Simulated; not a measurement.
The numbers below are computed, except where a source is named.
Species: Fm16+. Configuration: [Hg] 5f4.

Code: a radial shooting solver on a logarithmic mesh with Libxc functionals. Model: Dirac Kohn-Sham, PBE, spin-unpolarised, spherical densities, finite nucleus; open shells are shared between the two j in proportion to 2j + 1; Fermi nuclear charge, rms radius 5.89 fm (estimated from 0.836 A^(1/3) + 0.57 fm).

Energy parts (hartree):
part                       energy
total                 -34804.1330
kinetic                44814.9661
electron-nucleus      -90879.1364
Hartree                11807.9893
exchange-correlation    -547.9520

Orbitals (lengths in bohr, moments of r in powers of bohr; r(max) is where P^2 peaks; r(90%) holds 90 % of the orbital's charge):
| orbital | occ. | eigenvalue (hartree) | <1/r> | r(max) | r(90%) |
|---|---|---|---|---|---|
| 1s1/2 | 2 | -5235.379 | 143.4 | 0.006922 | 0.0225 |
| 2s1/2 | 2 | -1019.817 | 37.02 | 0.04254 | 0.0789 |
| 2p1/2 | 2 | -988.2109 | 37.10 | 0.02952 | 0.0677 |
| 2p3/2 | 4 | -773.3727 | 25.12 | 0.03955 | 0.0828 |
| 3s1/2 | 2 | -272.9214 | 13.32 | 0.1207 | 0.192 |
| 3p1/2 | 2 | -258.1123 | 13.26 | 0.1110 | 0.184 |
| 3p3/2 | 4 | -207.5301 | 10.07 | 0.1307 | 0.212 |
| 3d3/2 | 4 | -184.1821 | 9.978 | 0.09983 | 0.188 |
| 3d5/2 | 6 | -174.4634 | 9.397 | 0.1049 | 0.196 |
| 4s1/2 | 2 | -81.36420 | 5.723 | 0.2675 | 0.400 |
| 4p1/2 | 2 | -74.44507 | 5.620 | 0.2625 | 0.400 |
| 4p3/2 | 4 | -60.67977 | 4.531 | 0.2996 | 0.453 |
| 4d3/2 | 4 | -49.74418 | 4.360 | 0.2861 | 0.455 |
| 4d5/2 | 6 | -47.29628 | 4.155 | 0.2964 | 0.470 |
| 4f5/2 | 6 | -32.90507 | 3.920 | 0.2471 | 0.462 |
| 4f7/2 | 8 | -32.22273 | 3.843 | 0.2514 | 0.469 |
| 5s1/2 | 2 | -27.45321 | 2.624 | 0.5422 | 0.791 |
| 5p1/2 | 2 | -24.55971 | 2.520 | 0.5523 | 0.817 |
| 5p3/2 | 4 | -20.86809 | 2.117 | 0.6236 | 0.920 |
| 5d3/2 | 4 | -16.54474 | 1.930 | 0.6549 | 0.999 |
| 5d5/2 | 6 | -15.96254 | 1.855 | 0.6758 | 1.03 |
| 5f5/2 | 1.71429 | -10.90414 | 1.547 | 0.7495 | 1.22 |
| 5f7/2 | 2.28571 | -10.78254 | 1.524 | 0.7601 | 1.24 |
| 6s1/2 | 2 | -12.12016 | 1.299 | 1.050 | 1.49 |

The highest occupied level is 5f7/2 at -293.41 eV. For comparison, the ionisation energy in NIST's Atomic Spectra Database is 326 eV (theoretical). In exact Kohn-Sham theory the highest level is minus the ionisation energy, but local and semilocal functionals leave it too shallow, through self-interaction and a potential that decays too fast; potentials with the right tail come closer.

Run on one thread of a shared host, so times are rough (Arm Neoverse V2): 0.16 s of CPU time, 0.16 s wall, 15 iterations on 2189 mesh points.

Beside tabulated values, note that spin-unpolarised runs miss the spin-polarisation part of the exchange energy of open shells.
